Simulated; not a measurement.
Question: The mean radii <r> (bohr) of the occupied orbitals of an atom or ion are listed with their occupations. Calculated with a radial shooting solver on a logarithmic mesh with Libxc functionals: scalar-relativistic Kohn-Sham, PBE, spin-polarised, spherical densities, point nucleus.

| orbital | occ. | <r> |
|---|---|---|
| 1s up | 1 | 0.01552 |
| 1s down | 1 | 0.01552 |
| 2s up | 1 | 0.06474 |
| 2s down | 1 | 0.06473 |
| 2p up | 3 | 0.05895 |
| 2p down | 3 | 0.05895 |
| 3s up | 1 | 0.1575 |
| 3s down | 1 | 0.1576 |
| 3p up | 3 | 0.1569 |
| 3p down | 1 | 0.1570 |

Name the element and its charge. Open shells, if any, are filled with parallel spins first.

Answer: Z = 84, polonium, charge +68: Po68+ in [Ne] 3s2 3p4. The 1s radius gives Z: for a bare nucleus <r> = (2 gamma + 1)/(2Z) with gamma = sqrt(1 - (Z/c)^2), 0.01536 bohr for Z = 84, and screening makes it slightly larger (0.01552 here). The occupations add up to 16, and the charge is Z minus that.

Run time: the run behind this took 0.16 s on one thread (processor not recorded).
